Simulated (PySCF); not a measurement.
Structure with atom numbers: `[CH3:1][CH2:2][O:3][BH2-:4][NH3+:5]`. Each H is labelled by its parent atom.

Geometry: PBE0-D3(BJ)/def2-SVP; GIAO absolute shieldings from PySCF 2.14.0 with density-fitted response routines, gas phase, non-relativistic, averaged over equivalent atoms.

At PBE0/def2-SVP (120 basis functions, 10 s wall time on 1 thread of an Arm Neoverse V1, shared host):
```tsv
atoms	σ (ppm)
C2	130.9
C1	174.5
O3	289.5
B4	114.7
N5	228.5
H(C2)	27.98
H(B4)	28.22
H(N5)	29.17
H(C1)	30.31
```

**Question.** What do these become at PBE0/6-311+G(2d,p)?

**Answer.** 
| atoms | σ at PBE0/6-311+G(2d,p) | change |
| --- | --- | --- |
| C2 | 121.1 | -9.8 |
| C1 | 166.9 | -7.6 |
| O3 | 267.4 | -22.1 |
| B4 | 107.0 | -7.7 |
| N5 | 220.5 | -8.0 |
| H(C2) | 27.95 | -0.03 |
| H(B4) | 28.20 | -0.02 |
| H(N5) | 29.32 | +0.15 |
| H(C1) | 30.39 | +0.08 |

The largest change is at O3 (oxygen bonded to C, B). Cost: 195 basis functions, 21 s wall time on 1 thread of an Arm Neoverse V1, shared host.
